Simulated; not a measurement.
The structure below was handed to an optimiser as a first guess. Fe2H6, start arrangement: direct bond, ends eclipsed.

```xyz
8

Fe     0.0000     0.0000    -1.3200
Fe     0.0000     0.0000     1.3200
H      1.5317     0.0000    -1.8775
H     -0.7658     1.3265    -1.8775
H     -0.7658    -1.3265    -1.8775
H      1.5317     0.0000     1.8775
H     -0.7658     1.3265     1.8775
H     -0.7658    -1.3265     1.8775
```
Charge 0, spin multiplicity 11.

**Question.** Describe the outcome of relaxing it with PBE-D3(BJ)/def2-TZVP, unrestricted.

**Answer.** After 16 energy evaluations the energy has fallen by 20.6 kcal/mol and it ends as separated FeH3 + FeH3 (closest contact H3···H6 3.6 Å). Against the start: No longer counted as bonds: Fe1–Fe2 (2.64 → 4.11 Å). The end point (D3h): saddle of order 2 or more (186i, 186i, 38i, 27i, 26i cm⁻¹; values under 40i may be noise). The lowest imaginary mode moves mainly H4, H8, H7, H5. The symmetry of the start probably held the run here.
Displaced along the imaginary mode, the structure relaxes by a further 40.2 kcal/mol and now the atoms rearrange to a network that is three-dimensional, 9 bonds (2 Fe with 5 neighbours, 2 H with 2 neighbours). Newly counted as bonds: Fe1–Fe2 (4.11 → 2.71 Å), Fe1–H7 (4.16 → 1.79 Å), Fe2–H5 (4.16 → 1.79 Å). The end point (D2h): minimum.

Final geometry:
```xyz
8

Fe     0.0002     0.5725    -1.2257
Fe     0.0002    -0.5725     1.2257
H      1.3844     0.9305    -1.9921
H     -1.3854     0.9290    -1.9905
H      0.0009    -1.0678    -0.4986
H      1.3844    -0.9305     1.9921
H      0.0009     1.0678     0.4986
H     -1.3854    -0.9290     1.9905
```

At the end point <S²> = 30.01. The multiplicity was held at 11; other spin states were not compared, and one may lie lower. At the first point: Which piece holds the spin is not read from the run. Bonds are judged by distance (1.2 times the sum of covalent radii, 1.32 for bridging hydrogen, 1.5 where pieces are held stiffly; atoms across a flat four-ring of two O, N, S or halogen bridges, and doubly bridged s-block atoms, are not joined).
